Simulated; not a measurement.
Results of a calculation; reference values are marked as such.
Species: the astatine ion At+. Configuration: [Hg] 6p4.

Code: a radial shooting solver on a logarithmic mesh with Libxc functionals. Model: scalar-relativistic Kohn-Sham, LDA (Slater exchange, Perdew-Wang correlation), spin-polarised, spherical densities, point nucleus; open shells are filled with parallel spins first (spin-orbit coupling, left out, can overturn this in heavy ions).

Energy parts (eV):
total: -621932.14
kinetic: 710831.22
electron-nucleus: -1558374.40
Hartree: 236467.50
exchange-correlation: -10856.45

Orbitals (lengths in bohr, moments of r in powers of bohr):
| orbital | occ. | eigenvalue (eV) | <r^2> | <r> | <r^4> |
|---|---|---|---|---|---|
| 1s up | 1 | -95880.02 | 0.0003251 | 0.01529 | 2.952e-07 |
| 1s down | 1 | -95879.98 | 0.0003251 | 0.01529 | 2.952e-07 |
| 2s up | 1 | -17390.65 | 0.004911 | 0.06431 | 0.00004197 |
| 2s down | 1 | -17390.63 | 0.004911 | 0.06431 | 0.00004197 |
| 2p up | 3 | -14792.96 | 0.004239 | 0.05884 | 0.00003572 |
| 2p down | 3 | -14792.93 | 0.004239 | 0.05884 | 0.00003572 |
| 3s up | 1 | -4249.573 | 0.03153 | 0.1660 | 0.001497 |
| 3s down | 1 | -4249.546 | 0.03153 | 0.1660 | 0.001497 |
| 3p up | 3 | -3512.958 | 0.03297 | 0.1686 | 0.001701 |
| 3p down | 3 | -3512.929 | 0.03297 | 0.1686 | 0.001701 |
| 3d up | 5 | -2796.172 | 0.02733 | 0.1529 | 0.001305 |
| 3d down | 5 | -2796.146 | 0.02733 | 0.1529 | 0.001305 |
| 4s up | 1 | -1006.973 | 0.1490 | 0.3634 | 0.03191 |
| 4s down | 1 | -1006.931 | 0.1490 | 0.3634 | 0.03191 |
| 4p up | 3 | -765.7681 | 0.1716 | 0.3887 | 0.04325 |
| 4p down | 3 | -765.7228 | 0.1716 | 0.3887 | 0.04325 |
| 4d up | 5 | -497.5383 | 0.1906 | 0.4066 | 0.05672 |
| 4d down | 5 | -497.4885 | 0.1906 | 0.4066 | 0.05671 |
| 4f up | 7 | -203.8721 | 0.2072 | 0.4178 | 0.08093 |
| 4f down | 7 | -203.8181 | 0.2072 | 0.4178 | 0.08089 |
| 5s up | 1 | -195.7639 | 0.6946 | 0.7878 | 0.6874 |
| 5s down | 1 | -195.6499 | 0.6944 | 0.7877 | 0.6866 |
| 5p up | 3 | -125.9391 | 0.9012 | 0.8948 | 1.190 |
| 5p down | 3 | -125.8081 | 0.8999 | 0.8943 | 1.184 |
| 5d up | 5 | -48.7973 | 1.450 | 1.124 | 3.403 |
| 5d down | 5 | -48.5227 | 1.437 | 1.119 | 3.326 |
| 5f up | 0 | -0.9489 | 226.6 | 13.87 | 87690 |
| 5f down | 0 | -0.9270 | 253.4 | 14.80 | 105000 |
| 6s up | 1 | -28.6140 | 4.135 | 1.919 | 25.37 |
| 6s down | 1 | -27.6051 | 4.108 | 1.912 | 25.19 |
| 6p up | 3 | -15.1663 | 6.850 | 2.461 | 72.43 |
| 6p down | 1 | -14.0639 | 6.998 | 2.482 | 76.94 |
| 6d up | 0 | -4.0000 | 22.13 | 4.371 | 839.0 |
| 6d down | 0 | -3.4750 | 26.08 | 4.731 | 1190 |
| 7s up | 0 | -5.6303 | 26.36 | 4.849 | 1023 |
| 7s down | 0 | -5.3003 | 28.11 | 5.008 | 1167 |

The highest occupied level is 6p down at -14.064 eV. Spin moment in Bohr magnetons: 2. The density falls to 0.001 e/bohr^3 at r = 4.31 bohr.

The run behind this needed 0.3 s of wall time on one thread (processor not recorded).
